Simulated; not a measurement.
Molecular dynamics of Cl$_{2}$H$_{3}$NSi

Input file:

```yaml
crystal:
  periodic: [false, false, false]
  atoms:
    - { symbol: "N", position_ang: [-0.204054, 1.098167, -0.170108] }
    - { symbol: Si, position_ang: [0.186799, -0.570537, 0.001684] }
    - { symbol: Cl, position_ang: [0.898907, -1.164059, 1.989454] }
    - { symbol: Cl, position_ang: [-1.517797, -1.823166, -0.551186] }
    - { symbol: H, position_ang: [0.227313, 1.679739, -0.855746] }
    - { symbol: H, position_ang: [-0.908742, 1.588794, 0.381067] }
    - { symbol: H, position_ang: [1.212841, -0.948133, -0.902201] }
basis:
  gaussian: { orbitals: "6-31G" }
hamiltonian:
  xc: pbe0
  dispersion: d4
md:
  timestep: 0.25
  n_steps: 320
  ensemble: nvt_nose_hoover
  temperature: 500.0
  initial_velocities: maxwell_boltzmann
  seed: 146391
scf:
  lower_state_search: "off"
```

Launched with:

```bash
$ dft run input.yaml --threads 1 --pin off --max-ram 2048MiB --backend cpu --events-out ev --progress --plain --runs-dir out
```

It goes on from the last frame of an earlier run, with new velocities.

Output, in part (step lines, the closing report, with atoms numbered from 0):

```
md step     0: t =     0.00 fs  T =   500.0 K  F+E_penalty+E_count = -34447.84335618 eV  E_kin = 0.323150 eV  conserved = -34447.52020618 eV  (13 SCF iters)
md step     1: t =     0.25 fs  T =   513.2 K  F+E_penalty+E_count = -34447.85194693 eV  E_kin = 0.331705 eV  conserved = -34447.52024171 eV  (20 SCF iters)
md step     2: t =     0.50 fs  T =   520.0 K  F+E_penalty+E_count = -34447.85631678 eV  E_kin = 0.336070 eV  conserved = -34447.52024699 eV  (20 SCF iters)
md step     3: t =     0.75 fs  T =   520.2 K  F+E_penalty+E_count = -34447.85641741 eV  E_kin = 0.336195 eV  conserved = -34447.52022225 eV  (20 SCF iters)
md step     4: t =     1.00 fs  T =   514.5 K  F+E_penalty+E_count = -34447.85266745 eV  E_kin = 0.332495 eV  conserved = -34447.52017135 eV  (20 SCF iters)
md step     5: t =     1.25 fs  T =   504.1 K  F+E_penalty+E_count = -34447.84588102 eV  E_kin = 0.325776 eV  conserved = -34447.52010354 eV  (20 SCF iters)
md step     6: t =     1.50 fs  T =   490.6 K  F+E_penalty+E_count = -34447.83713195 eV  E_kin = 0.317100 eV  conserved = -34447.52002981 eV  (20 SCF iters)
md step     7: t =     1.75 fs  T =   476.0 K  F+E_penalty+E_count = -34447.82758103 eV  E_kin = 0.307617 eV  conserved = -34447.51996151 eV  (20 SCF iters)
[... lines left out ...]
md step   317: t =    79.25 fs  T =   229.0 K  F+E_penalty+E_count = -34447.60939098 eV  E_kin = 0.148029 eV  conserved = -34447.51975208 eV  (20 SCF iters)
md step   318: t =    79.50 fs  T =   194.8 K  F+E_penalty+E_count = -34447.58701037 eV  E_kin = 0.125924 eV  conserved = -34447.51967229 eV  (13 SCF iters)
md step   319: t =    79.75 fs  T =   165.6 K  F+E_penalty+E_count = -34447.56787519 eV  E_kin = 0.107018 eV  conserved = -34447.51960954 eV  (13 SCF iters)
md step   320: t =    80.00 fs  T =   142.8 K  F+E_penalty+E_count = -34447.55297917 eV  E_kin = 0.092309 eV  conserved = -34447.51956697 eV  (12 SCF iters)
Total energy: -34447.55300316 eV, -1265.9242234761 hartree
Atom 0 at    -0.229857     1.035373    -0.085287 Å, force    -2.177952     1.699113     0.366849 eV/Å
Atom 1 at     0.285608    -0.585098    -0.098696 Å, force     1.300249    -1.399805    -0.974983 eV/Å
Atom 2 at     0.795482    -1.152288     1.924421 Å, force     0.450045    -0.194818     0.237018 eV/Å
Atom 3 at    -1.477527    -1.787641    -0.448233 Å, force    -0.233016     0.023901    -0.190204 eV/Å
Atom 4 at     0.264414     1.943896    -0.115583 Å, force    -0.425872    -1.309550    -0.037227 eV/Å
Atom 5 at    -1.256222     1.092071     0.195287 Å, force     1.923132     0.457449    -0.586458 eV/Å
Atom 6 at     1.349840    -1.100642    -1.172033 Å, force    -0.836587     0.723709     1.185006 eV/Å
Dipole moment:     0.219069     0.744559    -0.353509 e Å
```

The steps, from the saved trajectory:

| time (fs) | T (K) | potential energy less start (eV) | conserved less start (meV/atom) |
| --- | --- | --- | --- |
| 0.0 | 500 | 0.000 | 0.00 |
| 2.5 | 439 | 0.040 | 0.05 |
| 5.0 | 304 | 0.127 | 0.03 |
| 7.5 | 212 | 0.187 | 0.06 |
| 10.0 | 332 | 0.109 | 0.00 |
| 12.5 | 169 | 0.215 | 0.05 |
| 15.0 | 198 | 0.196 | 0.05 |
| 17.5 | 372 | 0.085 | 0.01 |
| 20.0 | 212 | 0.189 | 0.06 |
| 22.5 | 264 | 0.155 | 0.02 |
| 25.0 | 304 | 0.131 | 0.05 |
| 27.5 | 318 | 0.123 | 0.01 |
| 30.0 | 235 | 0.178 | 0.07 |
| 32.5 | 386 | 0.081 | 0.00 |
| 35.0 | 206 | 0.200 | 0.07 |
| 37.5 | 302 | 0.139 | 0.03 |
| 40.0 | 432 | 0.056 | 0.01 |
| 42.5 | 326 | 0.127 | 0.06 |
| 45.0 | 412 | 0.073 | 0.03 |
| 47.5 | 508 | 0.015 | 0.04 |
| 50.0 | 493 | 0.027 | 0.01 |
| 52.5 | 370 | 0.109 | 0.08 |
| 55.0 | 556 | -0.008 | -0.02 |
| 57.5 | 298 | 0.162 | 0.09 |
| 60.0 | 368 | 0.119 | 0.02 |
| 62.5 | 388 | 0.109 | 0.05 |
| 65.0 | 338 | 0.144 | 0.04 |
| 67.5 | 410 | 0.100 | 0.04 |
| 70.0 | 537 | 0.022 | 0.03 |
| 72.5 | 452 | 0.081 | 0.03 |
| 75.0 | 319 | 0.170 | 0.07 |
| 77.5 | 427 | 0.103 | -0.01 |
| 80.0 | 143 | 0.290 | 0.09 |

All steps were run. The conserved energy stayed within 0.1 meV per atom of its start (net change 0.091 meV per atom), so the integration is sound. The mean temperature of the second half is 19 % below the set value. A run of 0.08 ps of so small a system gives no equilibrium averages. Limits of this set-up: no polarisation functions.

The same pairs are bonded in the first frame and the last. Pairs count as bonded within 1.25 times the sum of covalent radii (0.12 Å more for H–H).

Last frame:

```xyz
7
Properties=species:S:1:pos:R:3
N -0.230 1.035 -0.085
Si 0.286 -0.585 -0.099
Cl 0.795 -1.152 1.924
Cl -1.478 -1.788 -0.448
H 0.264 1.944 -0.116
H -1.256 1.092 0.195
H 1.350 -1.101 -1.172
```

Run time: 18 min on 1 thread of Intel(R) Xeon(R) Platinum 8259CL CPU @ 2.50GHz (Skylake/Cascade Lake), on a shared host, peak memory 0.13 GiB.
